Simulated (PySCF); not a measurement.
Ga2(mu-Cl)2(H)4 (Cl₂Ga₂H₄), SMILES [Cl][GaH2].[Cl][GaH2] (of the two monomers; the molecule is their bridged dimer), neutral, multiplicity 1.

The structure is a stationary point at B3LYP-D3(BJ)/def2-SVP. The isomer is the one that the SMILES or the coordinates give; other isomers of the formula were not compared.

Two levels are set side by side: PBE/def2-TZVP (PySCF) and CAM-B3LYP/def2-TZVP (PySCF). Same geometry, gas phase. Differences are taken from unrounded values.

```
quantity                     CAM-B3LYP
---------------------------  ---------
orbital gap (eV)                  9.71
highest occupied level (eV)      -9.82
lowest empty level (eV)          -0.11
mean polarisability (bohr³)       81.4
```

Problem. What does PBE give, and how far is it from CAM-B3LYP? (Estimate from the structure and the level; the computed values follow.)

Solution. 
```csv
quantity,PBE,PBE minus CAM-B3LYP
orbital gap (eV),5.37,-4.34
highest occupied level (eV),-7.18,2.64
lowest empty level (eV),-1.81,-1.70
mean polarisability (bohr³),85.3,3.9
```

PBE's occupied levels lie high since its potential decays too fast outside the molecule; exact exchange lowers them and widens the gap. PBE's more diffuse valence density responds more strongly to a field. Differences between two approximate levels are no errors against the true value.

Rough cost on one machine, each run with all the roots and properties that it gave: CAM-B3LYP against PBE within a factor of 2.
